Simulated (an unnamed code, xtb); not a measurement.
PBE against PBE0 for CH9NSi2 (SMILES N[SiH2]C[SiH3]), multiplicity 1. Each level is taken at its own relaxed geometries (xtb for GFN2-xTB; the unnamed code for the rest; where no basis is named, def2-TZVP; DFT functionals carry a dispersion term only where D3 is named).

The structure compared is the lowest at PBE0 among those that both levels reach and that pass the checks made (modes over 15 cm⁻¹, clear bonding, no singlet with degenerate open orbitals and, where defined, T1 under 0.022 for singlets or 0.03 for open shells and <S²> within 0.1 of the pure value). Its geometry at PBE0:

```xyz
13

N      1.8307    -0.8741    -0.1122
Si     0.3763    -0.7752    -1.0273
C     -1.0396    -0.3271     0.1069
Si    -0.8896     1.3378     0.9447
H      2.6116    -1.3904    -0.4840
H      2.1501    -0.0811     0.4216
H      0.3900     0.2257    -2.1390
H      0.1855    -2.1162    -1.6442
H     -1.9656    -0.3281    -0.4797
H     -1.1339    -1.1045     0.8722
H     -0.8959     2.4300    -0.0658
H     -2.0067     1.5742     1.8989
H      0.3871     1.4291     1.7079
```
Charge 0, spin multiplicity 1.

```
quantity                                                                                                                   GFN2-xTB    PBE   PBE0  PBE − PBE0
-------------------------------------------------------------------------------------------------------------------------  --------  -----  -----  ----------
N[SiH2]C[SiH3] (C1) above N[SiH2]C[SiH3] (C1) [another conformation, C–Si–N–H torsions 70/78° against 58/160°] (kcal/mol)         -    0.2    0.3         0.0
mean C–H bond (Å)                                                                                                             1.090  1.103  1.096      +0.007
mean C–Si bond (Å)                                                                                                            1.896  1.881  1.869      +0.012
mean N–H bond (Å)                                                                                                             1.007  1.017  1.008      +0.010
mean N–Si bond (Å)                                                                                                            1.723  1.737  1.721      +0.016
mean Si–H bond (Å)                                                                                                            1.468  1.499  1.490      +0.009
highest mode (cm⁻¹)                                                                                                            3511   3566   3693        -127
harmonic zero-point energy (kcal/mol)                                                                                         57.77  57.87  59.63       -1.75
```

A dash: that level gave no like point that passes the checks.

Energy differences are electronic, without zero-point terms. The ab initio and DFT runs are restricted. Only some starts were tried; other isomers or loose complexes may lie lower. Modes are matched by rank, not by symmetry. 

PBE0 is itself an approximate functional, so these are differences between two approximations. Differences are taken before rounding.
Bonds are judged by distance (1.2 times the sum of covalent radii, 1.32 for bridging hydrogen, 1.5 where pieces are held stiffly; atoms across a flat four-ring of two O, N, S or halogen bridges, and doubly bridged s-block atoms, are not joined).
